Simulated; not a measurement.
Reactions of `C[SiH2][O][GaH2]`.

Calculated with an electronic-structure code (gas phase, PBE0-D4/def2-TZVP geometries, no zero-point term in ΔE). CBS: MP2 limit from def2 TZ/QZ plus the TZ coupled-cluster correction, frozen cores. This one scheme is used for every species, atoms too. For atomizations the MP2-based limit and the directly extrapolated one differ by several kJ/mol either way, and by 10 to 25 for some Ge, Se and Sn compounds, so smaller differences from it don't rank the levels. Functionals use def2-TZVPP. No spin–orbit coupling; open shells (•) take unrestricted orbitals. Spin–orbit coupling would lower the free atoms: a little for C, O, Si; clearly for Ga. Bonds to Ga, Se are less sure, by a few kJ/mol each and by 10 to 20 or more in all where they break to atoms, as the def2 sets lack core-valence functions. Scalar relativity is left out up to krypton. One conformer a species, not always the lowest. Close contacts that the SMILES don't draw, and that count in the energies: Ga···O 2.24 Å in `O[SiH2][CH2][GaH2]`; Ga···O 2.21 Å in `OB[NH][GaH2]`.

```
                                                               reaction  PBE0-D4 (kJ/mol)  r2SCAN-D4 (kJ/mol)  ωB97M-V (kJ/mol)  PBE-D4 (kJ/mol)  CCSD(T)/CBS(def2) (kJ/mol)
          `C[SiH2][O][GaH2]` + `B[SeH]` → `B[Se][SiH2]C` + `[OH][GaH2]`                36                  44                46               31                          43
                         `C[SiH2][O][GaH2]` → `[O][GaH2]`• + `C[SiH2]`•               520                 513               547              511                         555
                              `C[SiH2][O][GaH2]` → `O[SiH2][CH2][GaH2]`                53                  59                55               54                          56
`C[SiH2][O][GaH2]` + `O[SiH](S)Cl` → `S[SiH](Cl)[O][GaH2]` + `C[SiH2]O`                -8                  -7                -8               -7                          -9
                        `C[SiH2][O][GaH2]` → C• + Ga• + 7 H• + O• + Si•              3611                3660              3654             3640                        3669
           `C[SiH2][O][GaH2]` + `C#CSS` → `C#CSS[SiH2]C` + `[OH][GaH2]`                33                  39                43               26                          41
                           `C[SiH2][O][GaH2]` → `[OH][GaH2]` + `C[SiH]`               343                 356               336              326                         341
                                 `C[SiH2][O][GaH2]` → `C[SiH](O)[GaH2]`                72                  85                84               68                          86
             `C[SiH2][O][GaH2]` → `[CH2]` (triplet) + `[SiH3][O][GaH2]`               481                 463               486              489                         483
               `C[SiH2][O][GaH2]` + `NBO` → `OB[NH][GaH2]` + `C[SiH2]O`                47                  48                46               50                          44
```

Largest T1 diagnostic: 0.019, for `[O][GaH2]`•.

Wall times of runs on species here (3 to 12 atoms): PBE-D4/def2-TZVPP single point (18 runs), 0.5 to 4.9 s each on 2 to 4 threads, plus one NVIDIA H100 GPU for one of the runs; PBE0-D4/def2-TZVPP single point (18 runs), 0.5 to 6.5 s each on 2 to 4 threads, plus one NVIDIA H100 GPU for one of the runs; B97M-V/def2-TZVPP single point (16 runs), 1.1 to 20 s each on 2 to 4 threads; wB97M-V/def2-TZVPP single point (18 runs), 1.6 to 26 s each on 2 to 4 threads, plus one NVIDIA H100 GPU for one of the runs; CCSD(T)/def2-TZVPP single point (18 runs), 1 s to 12 min each on 2 to 4 threads, plus one NVIDIA H100 GPU for 2 of the runs; PBE0-D4/def2-TZVP vibrational analysis (16 runs), 1.9 s to 4.6 min each on 2 to 4 threads, plus one NVIDIA H100 GPU for one of the runs. They ran on various AMD EPYC and Arm Neoverse processors (where recorded). Some hosts and some GPUs were shared, so the times are rough. The program was a development build.
